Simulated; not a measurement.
A set of 12 reactions (ligand exchange), with CCSD(T)/CBS values in kJ/mol:

```tsv
reaction	ΔE
`CC[Si](F)(F)F` + NH₃ → `N[Si](F)(F)F` + `CC`	-65.0
`ClB[CH2][SnH3]` + `O[SiH2][SiH3]` → `[SiH3][SiH2][O][SnH3]` + `CBCl`	-30.3
`N[SiH2]C[SiH2]Cl` + `[NH2][InH2]` → `N[SiH2][NH][InH2]` + `C[SiH2]Cl`	-95.3
`O[SiH2]S[SiH2]F` + HCl → `O[SiH2]S[SiH2]Cl` + H–F	34.5
`FC1N=C1[TeH]` + PH₃ → `P[TeH]` + `FC1C=N1`	-41.1
`[F][GaH][SeH]` + NH₃ → `[NH2][GaH][SeH]` + H–F	40.3
`FC[SiH]([SiH3])[SiH3]` + `NC[SiH2]S` → `NC[SiH2]S[SiH3]` + `FC[SiH2][SiH3]`	-55.6
`FC1([SiH3])C=C1` + `C[O][AlH][SH]` → `C[O][AlH][S][SiH3]` + `FC1C=C1`	-71.5
`C[O][GeH]([OH])[Cl]` + CH₃OH → `C[O][GeH]([OH])[O]C` + HCl	34.2
`C=N[SiH](F)CCl` + NH₃ → `N[SiH](F)CCl` + `C=N`	-17.8
`C[SiH](N)[SiH2]O` + HCl → `C[SiH](N)Cl` + `O[SiH3]`	-132.0
`C#[C][SnH2][CH3]` + `CCO` → `CC[O][SnH2][CH3]` + `C#C`	-3.8
```

Isolated molecules relaxed with PBE0-D4/def2-TZVP; ΔE leaves out vibrations. CBS: MP2 limit from def2 TZ/QZ plus the TZ coupled-cluster correction, frozen cores. This one scheme is used for every species. DFT in def2-TZVPP. B3LYP here is the variant with VWN-RPA as its local correlation; programs differ in this. Elements past krypton have def2 core potentials. For Ga, Ge, In, Se, Sn, Te outer-core shells are correlated without core-valence functions, which leaves a few kJ/mol of doubt a bond. Scalar relativity is left out up to krypton. Each species was taken in one conformer, which may not be the lowest. Close contacts that the SMILES don't draw, and that count in the energies: In···N 2.39 Å in `N[SiH2][NH][InH2]`.

Task: Give the mean, mean absolute and largest difference (level minus CCSD(T)/CBS, kJ/mol) for: PBE-D4, r2SCAN-D4, PBE0-D4, ωB97X-V, PBE, PBE0, B3LYP, MP2/def2-TZVPP, CCSD/def2-TZVPP, CCSD(T)/def2-TZVPP, HF/def2-QZVPP, MP2/def2-QZVPP, SCS-MP2/def2-QZVPP, MP2/CBS(def2). (An estimate is asked.)

Result: The calculation gave: 
| level | mean | mean absolute | largest |
| --- | --- | --- | --- |
| PBE-D4 | 7.3 | 8.2 | 20.2 |
| r2SCAN-D4 | 3.2 | 3.8 | 14.6 |
| PBE0-D4 | 4.3 | 5.9 | 11.9 |
| ωB97X-V | 2.4 | 3.5 | 13.1 |
| PBE | 7.9 | 7.9 | 17.8 |
| PBE0 | 4.8 | 5.5 | 11.8 |
| B3LYP | 4.2 | 6.9 | 19.0 |
| MP2/def2-TZVPP | 0.6 | 4.0 | 8.6 |
| CCSD/def2-TZVPP | 2.1 | 3.6 | 8.3 |
| CCSD(T)/def2-TZVPP | 2.7 | 3.5 | 7.9 |
| HF/def2-QZVPP | -2.6 | 12.4 | -28.5 |
| MP2/def2-QZVPP | -1.1 | 3.5 | -9.5 |
| SCS-MP2/def2-QZVPP | -0.9 | 3.5 | -11.0 |
| MP2/CBS(def2) | -2.2 | 3.9 | -10.5 |

The largest T1 diagnostic in the set is 0.016, for `[NH2][InH2]` (customary mark 0.02).

CCSD(T)/CBS is a level of theory with its own doubt, and the functionals carry their triple-zeta basis error, so these figures describe this set and don't rank the functionals.

Wall-clock times of runs on species here (2 to 15 atoms): PBE-D4/def2-TZVPP single point (43 runs), 0.2 to 16 s each on 2 to 4 threads, plus one NVIDIA H100 GPU for 4 of the runs; wB97X-V/def2-TZVPP single point (43 runs), 0.4 to 22 s each on 2 to 4 threads, plus one NVIDIA H100 GPU for 4 of the runs; MP2/def2-QZVPP single point (33 runs), 4.3 to 45 s each on 2 to 4 threads, plus one NVIDIA H100 GPU for 5 of the runs; PBE0-D4/def2-TZVP vibrational analysis (29 runs), 1.2 s to 4.5 min each on 2 to 4 threads, plus one NVIDIA H100 GPU for one of the runs. They ran on various AMD EPYC, Arm Neoverse and Intel Xeon processors (where recorded). Some hosts and some GPUs were shared, so the times are rough. The program was a development build.
